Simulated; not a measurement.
`[GeH3][SiH2][GeH2][GeH3]` + CH₃OH → `CO[SiH2][GeH3]` + digermane at 700 K and 1 bar (cleavage of the Si–Ge bond).

Isolated molecules relaxed with PBE0-D4/def2-TZVP; ΔE leaves out vibrations. CBS: MP2 limit from def2 TZ/QZ plus the TZ coupled-cluster correction, frozen cores. This one scheme is used for every species. For Ge outer-core shells are correlated without core-valence functions, which leaves a few kJ/mol of doubt a bond. Scalar relativity is left out up to krypton. One conformer a species, not always the lowest.

| species | CCSD(T)/CBS energy (Eh) | H − E (kJ/mol) | S (J/(mol·K)) |
| --- | --- | --- | --- |
| `[GeH3][SiH2][GeH2][GeH3]` | -6523.43025 | 324.8 | 631.2 |
| CH₃OH | -115.61712 | 170.8 | 288.5 |
| `CO[SiH2][GeH3]` | -2483.24690 | 304.2 | 506.7 |
| `[GeH3][GeH3]` | -4155.81928 | 182.8 | 392.2 |

H − E and S are ideal-gas, rigid-rotor, harmonic terms from PBE0-D4/def2-TZVP, for one conformer and one mirror image of each species. 1 Eh = 2625.50 kJ/mol, R = 8.31446 J/(mol·K).

Question: By hand: ΔE, ΔH, ΔS and ΔG.

Answer: ΔE = (-2483.24690) + (-4155.81928) − (-6523.43025) − (-115.61712) = -0.01881 Eh = -49.4 kJ/mol. Δ(H − E) = 304.2 + 182.8 − 324.8 − 170.8 = -8.6, so ΔH = -58.0 kJ/mol. ΔS = 506.7 + 392.2 − 631.2 − 288.5 = -20.8 J/(mol·K). ΔG = -58.0 − 700 × (-20.8)/1000 = -43.4 kJ/mol.

Question: By hand: the equilibrium constant, and the temperature at which ΔG would vanish if ΔH and ΔS stayed fixed.

Answer: log₁₀ K = −ΔG/(RT ln 10) = 3.2. ΔG = 0 at ΔH/ΔS = 2788 K, far beyond where these terms or the molecules hold.

ΔH outweighs TΔS. A doubt of 5 kJ/mol in ΔE shifts log₁₀ K by 0.4 here. Other conformers and mirror images would add mixing entropy, several J/(mol·K) or more a flexible species. Modes under 60 cm⁻¹, often nearly free rotors, make the harmonic entropy too high. These are equilibria of isolated gas molecules and say nothing of rates. Largest T1 diagnostic: 0.012 (customary marks: 0.02 for closed shells, 0.045 for open ones).

Wall times of runs on species here (6 to 14 atoms): PBE0-D4/def2-TZVP relaxation (4 runs), 6 to 44 s each on 2 to 4 threads, plus one NVIDIA H100 GPU for one of the runs; PBE0-D4/def2-TZVP vibrational analysis (4 runs), 29 s to 5.2 min each on 2 to 4 threads, plus one NVIDIA H100 GPU for one of the runs. The processor was Arm Neoverse V1 (where recorded). Some hosts and some GPUs were shared with other jobs. The program was a development build.
